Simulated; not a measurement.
Reactions of `[CH3][Zn][NH2]`.

Gas-phase electronic energies from the program, PBE0-D4/def2-TZVP geometries. CCSD(T)/CBS adds triple-zeta CCSD(T) − MP2 to the extrapolated MP2 energy (def2 sets, frozen cores). This one scheme is used for every species. Scalar relativity is left out up to krypton. Each species was taken in one conformer, which may not be the lowest.

Order these by ΔE at CCSD(T)/CBS, lowest first. (An estimate is asked.)
A. `[CH3][Zn][NH2]` + `NB(F)S` → `CNB(F)S` + `[NH2][ZnH]`
B. `[CH3][Zn][NH2]` + `[SiH3]N[SiH3]` → `[CH3][Zn][N]([SiH3])[SiH3]` + NH₃
C. `[CH3][Zn][NH2]` + `F[Si](F)(F)S` → `[CH3][Zn][S][Si](F)(F)F` + NH₃
D. `[CH3][Zn][NH2]` + H₂O → `[NH2][Zn][OH]` + CH₄
E. `[CH3][Zn][NH2]` + `CO[BH][ZnH]` → `C[O][Zn][NH2]` + `C[BH][ZnH]`
F. `[CH3][Zn][NH2]` + `[SiH3]S` → `[CH3][Zn][S][SiH3]` + NH₃

C (-1.15 eV), F (-0.99 eV), D (-0.58 eV), B (-0.37 eV), A (+0.66 eV), E (+1.08 eV).

Largest T1 diagnostic: 0.017, for `[NH2][Zn][OH]`.

Wall times of runs on species here: PBE0-D4/def2-TZVP vibrational analysis (15 runs), 0.8 s to 2.8 min each. They ran on 2 to 4 threads of various AMD EPYC, Arm Neoverse and Intel Xeon processors (where recorded), plus one NVIDIA H100 GPU for 2 of the runs. Some shared hosts and GPUs; development build.
